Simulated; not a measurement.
`C[Se]B(F)F` + HCl → `FB(F)Cl` + `C[SeH]`  (ligand exchange at a B–Se bond)

Program: an electronic-structure code. Geometries: PBE0-D4/def2-TZVP. ΔE: electronic, gas phase. CBS: MP2 limit from def2 TZ/QZ plus the TZ coupled-cluster correction, frozen cores. This one scheme is used for every species. Functionals use def2-TZVPP. For Se outer-core shells are correlated without core-valence functions, which leaves a few kJ/mol of doubt a bond. Scalar relativity is left out up to krypton. Each species was taken in one conformer, which may not be the lowest.

| species | r2SCANh energy (Eh) |
| --- | --- |
| `C[Se]B(F)F` | -2666.11479 |
| HCl | -460.78455 |
| `FB(F)Cl` | -684.87462 |
| `C[SeH]` | -2442.03211 |

(1) Work out ΔE.

(2) What do rigid-rotor, harmonic-oscillator terms from PBE0-D4/def2-TZVP frequencies (298.15 K, 1 bar) make of the CCSD(T)/CBS value? (Best estimate.)

Largest T1 diagnostic among the species: 0.012.

Results:

(1) ΔE = (-684.87462) + (-2442.03211) − (-2666.11479) − (-460.78455) = -0.00739 Eh = -4.6 kcal/mol. CCSD(T)/CBS gives -3.5 kcal/mol.

(2) Computed: ΔZPE = +0.6 kcal/mol, ΔH = -3.7 kcal/mol, ΔS = 10 J/(mol·K), ΔG = -4.4 kcal/mol.

The D4 term adds +1.0 kcal/mol with B3LYP and +0.6 kcal/mol with PBE0; it sums over pairs of atoms, weighted by their polarisabilities, and B3LYP, whose exchange is more repulsive, gets the larger term. In def2-TZVPP, CCSD(T) changes the Hartree–Fock value by +3.3 kcal/mol (the triples alone add +0.4 kcal/mol) and MP2 changes it by +3.5 kcal/mol.

B3LYP here is the variant with VWN-RPA as its local correlation; programs differ in this.

Wall times of runs on species here (2 to 8 atoms): PBE0-D4/def2-TZVPP single point (4 runs), 0.2 to 2.3 s each; PBE0-D4/def2-TZVP relaxation (4 runs), 0.65 to 24 s each; CCSD(T)/def2-TZVPP single point (4 runs), 0.25 s to 2.2 min each; PBE0-D4/def2-TZVP vibrational analysis (4 runs), 1.5 s to 1.8 min each. They ran on 2 to 4 threads of Arm Neoverse V1 (where recorded). Some hosts were shared with other jobs. The program was a development build.
